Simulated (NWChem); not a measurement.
# C$_{3}$H$_{2}$F$_{2}$O; SMILES FC1=C(F)OC1

```xyz
8

F      0.9026     1.7847     0.0000
C      0.1250     0.7245     0.0000
C      0.2403    -0.6056     0.0000
F      1.1409    -1.5366     0.0000
O     -1.0840    -0.9282     0.0000
C     -1.3605     0.5064     0.0000
H     -1.9141     0.7848     0.9087
H     -1.9141     0.7848    -0.9087
```
Atoms are numbered in this order, from 1.

All runs: NWChem. Structure relaxed at the PBE0/def2-SVP level. Level: PBE/def2-SVP with SMD (1 M gas to 1 M solution), gas-phase geometry.

Q: Order these by “solvation free energy (kcal/mol)”, lowest first: water; methanol; chlorobenzene.

A: chlorobenzene (-2.3), methanol (-1.4), water (0.5)
